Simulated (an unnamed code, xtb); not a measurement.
**Isomers of CHB2Se− in order of energy**

4 gas-phase structures of CHB2Se−, found in a search over its isomers (lower ones may exist). Each was relaxed with GFN2-xTB:

A. `C#[B-]B=[Se]`, a singlet
B. `[Se-]C1=BB1`, a singlet
C. `[Se-]B1B=C1`, a singlet
D. `B=C=B[Se-]`, a singlet

Task: Make a reasoned guess at their ranking by r2SCAN-D4/def2-SVPD single-point energy.

Result: Calculated order at r2SCAN-D4/def2-SVPD: D (0.0), A (26.4), C (34.5), B (57.0) kcal/mol.

Energies above the lowest of each column, in kcal/mol; the last columns are at B3LYP-D3(BJ)/def2-SVPD geometries and were run for some of them only (a dash: not run or not comparable):

```csv
structure,GFN2-xTB,HF/STO-3G,r2SCAN-D4/def2-SVPD,B3LYP-D3(BJ)/def2-SVPD,CCSD(T)/def2-SVPD + ΔMP2/def2-TZVPPD
D,0.0,0.0,0.0,0.0,0.0
A,35.2,41.7,26.4,26.4,22.3
C,39.9,53.2,34.5,34.8,29.2
B,55.6,70.7,57.0,–,–
```

Every level run on D puts it lowest or level with the lowest. Frequencies (B3LYP-D3(BJ)/def2-SVPD) were run for A, C, D alone. ΔMP2 is the change of the MP2 energy from the smaller to the larger basis.

Over these structures GFN2-xTB departs from r2SCAN-D4/def2-SVPD by 3.9 kcal/mol on average once a common shift is removed. The r2SCAN-D4/def2-SVPD energy: about 1.3 s on a shared host (unnamed code).

Hardware for the timed run behind this: 2 threads of Intel Xeon Platinum 8488C (Sapphire Rapids). The machine was shared, and the unnamed code was a development build.
